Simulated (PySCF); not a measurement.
## Magnetic susceptibility: `CC[C@H](C)c1n[c+]1CF`, [C7H11FN]+, charge +1

Molfile (atoms numbered from 1):
```
C7H11FN
     RDKit          3D

 20 20  0  0  0  0  0  0  0  0999 V2000
   -2.0301    1.3236   -0.4114 C   0  0  0  0  0  0  0  0  0  0  0  0
   -1.4451    0.1607    0.3622 C   0  0  0  0  0  0  0  0  0  0  0  0
   -0.5926   -0.8447   -0.5248 C   0  0  2  0  0  0  0  0  0  0  0  0
   -0.2542   -2.1256    0.2245 C   0  0  0  0  0  0  0  0  0  0  0  0
    0.5076    0.0140   -0.7672 C   0  0  0  0  0  0  0  0  0  0  0  0
    0.9223    1.1483   -1.3889 N   0  0  0  0  0  0  0  0  0  0  0  0
    1.6906    0.6559   -0.4260 C   0  0  0  0  0  0  0  0  0  0  0  0
    2.8880    0.7995    0.3569 C   0  0  0  0  0  0  0  0  0  0  0  0
    2.9543   -0.1416    1.3313 F   0  0  0  0  0  0  0  0  0  0  0  0
   -2.6243    1.9384    0.2608 H   0  0  0  0  0  0  0  0  0  0  0  0
   -1.2596    1.9639   -0.8441 H   0  0  0  0  0  0  0  0  0  0  0  0
   -2.6760    0.9758   -1.2134 H   0  0  0  0  0  0  0  0  0  0  0  0
   -2.2481   -0.4673    0.7532 H   0  0  0  0  0  0  0  0  0  0  0  0
   -0.8554    0.5029    1.2160 H   0  0  0  0  0  0  0  0  0  0  0  0
   -1.1658   -1.0347   -1.4366 H   0  0  0  0  0  0  0  0  0  0  0  0
    0.3213   -1.9223    1.1242 H   0  0  0  0  0  0  0  0  0  0  0  0
   -1.1687   -2.6385    0.5073 H   0  0  0  0  0  0  0  0  0  0  0  0
    0.3213   -2.7937   -0.4113 H   0  0  0  0  0  0  0  0  0  0  0  0
    3.7774    0.6985   -0.2901 H   0  0  0  0  0  0  0  0  0  0  0  0
    2.9319    1.7977    0.8257 H   0  0  0  0  0  0  0  0  0  0  0  0
  1  2  1  0
  2  3  1  0
  3  4  1  0
  3  5  1  0
  5  6  2  0
  6  7  1  0
  7  8  1  0
  8  9  1  0
  7  5  1  0
  1 10  1  0
  1 11  1  0
  1 12  1  0
  2 13  1  0
  2 14  1  0
  3 15  1  6
  4 16  1  0
  4 17  1  0
  4 18  1  0
  8 19  1  0
  8 20  1  0
M  CHG  1   7   1
M  END
```

Method used: PySCF, GIAO B3LYP/pcSseg-1 magnetisability, rotational g tensor and spin-rotation constants, non-relativistic, gas phase. Geometry: GFN2-xTB.

For an ion the centre-of-mass motion in the field is neglected.

(1) How diamagnetic is it, and how anisotropic?

(2) Split it along the inertial axes a, b, c into diamagnetic and paramagnetic parts about the centre of mass, with the quadrupole moment.

(3) And the rotational g tensor?

Results:

(1) Isotropic -1262 × 10⁻³⁰ J/T², or -76.0 × 10⁻⁶ cm³/mol; principal values -1563, -1256, -966 × 10⁻³⁰ J/T², anisotropy 518 × 10⁻³⁰ J/T² (root of half the summed squared differences of the principal values). The susceptibility is in cgs units.

(2) 
```tsv
axis	χ (10⁻⁶ cm³/mol)	diamagnetic (10⁻⁶ cm³/mol)	paramagnetic (10⁻⁶ cm³/mol)	summed x² of all electrons (Å²)	quadrupole Θ (D Å)
a	-62.2	-636.0	573.8	238.8	+15.66
b	-75.4	-1200.8	1125.4	105.6	-7.30
c	-90.4	-1461.2	1370.9	44.3	-8.36
```
Anisotropies 2χaa − χbb − χcc = +41.4 and 2χbb − χaa − χcc = +1.8 × 10⁻⁶ cm³/mol. Θ is traceless in Buckingham's convention.

(3) 
| axis | rotational constant (GHz) | g | nuclear part | electronic part |
| --- | --- | --- | --- | --- |
| a | 2.3104 | -0.0246 | 0.5982 | -0.6229 |
| b | 1.0682 | +0.0020 | 0.5668 | -0.5648 |
| c | 0.8753 | +0.0081 | 0.5718 | -0.5637 |

Asymmetric top; isotopes 12C, 19F, 1H, 14N; no vibrational averaging.

The PySCF run behind this (20 atoms in its input) took 52 s (wall time) on one thread of Arm Neoverse V1, with a peak memory of 1 GiB. The host was shared with other jobs, which can slow a run.
